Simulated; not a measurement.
Reactions of C₂H₇BS, SMILES `CCBS`.

Isolated molecules relaxed with PBE0-D4/def2-TZVP; ΔE leaves out vibrations. CCSD(T)/CBS is the MP2 limit (def2-TZVPP, def2-QZVPP) plus CCSD(T) − MP2 in def2-TZVPP, frozen cores. Small cases extrapolate CCSD(T) itself. Double bonds are as drawn, so ΔE can hold a change between cis and trans. Functionals use def2-TZVPP. No spin–orbit coupling; open shells (•) take unrestricted orbitals. Spin–orbit coupling would lower the free atoms: a little for B, C, S. Each species was taken in one conformer, which may not be the lowest.

| reaction | CCSD/CBS(def2) (kcal/mol) | B2PLYP (kcal/mol) | CCSD(T)/CBS(def2) (kcal/mol) |
| --- | --- | --- | --- |
| `CCBS` + H₂O → `CCBO` + H₂S | -10.7 | -11.8 | -10.0 |
| `CCBS` → B• + 2 C• + 7 H• + S• | 959.2 | 966.4 | 972.0 |
| `CCBS` → `[BH]CC`• + `[SH]`• | 112.5 | 111.8 | 115.7 |
| `CCBS` + `CBS` → `CBSCC` + `BS` | 10.4 | 10.2 | 10.0 |
| `CCBS` + `BO` → `BOCBS` + CH₄ | 9.1 | 7.7 | 8.8 |
| `CCBS` + `[OH][AlH][Cl]` → `SB[O][AlH][Cl]` + `CC` | -29.8 | -30.9 | -29.2 |
| `CCBS` + `O[SiH2]F` → `F[SiH2]OBS` + `CC` | -28.0 | -29.0 | -27.6 |
| `CCBS` → `[CH2]` (triplet) + `CBS` | 99.0 | 99.1 | 101.6 |
| `CCBS` + PH₃ → `PBS` + `CC` | -4.9 | -5.5 | -5.3 |
| `CCBS` + `C/N=C\N` → `C/N=C/NC` + `CBS` | 1.6 | 0.5 | 1.7 |

Largest T1 diagnostic: 0.016, for `PBS`.

Extrapolated directly: `CCBS` → B• + 2 C• + 7 H• + S•.

Wall times of runs on species here (2 to 14 atoms): PBE0-D4/def2-TZVPP single point (22 runs), 0.2 to 8.5 s each; MP2/def2-QZVPP single point (11 runs), 7.5 to 40 s each. They ran on 2 to 4 threads of various AMD EPYC, Arm Neoverse and Intel Xeon processors (where recorded). Some hosts were shared, and the program was a development build.
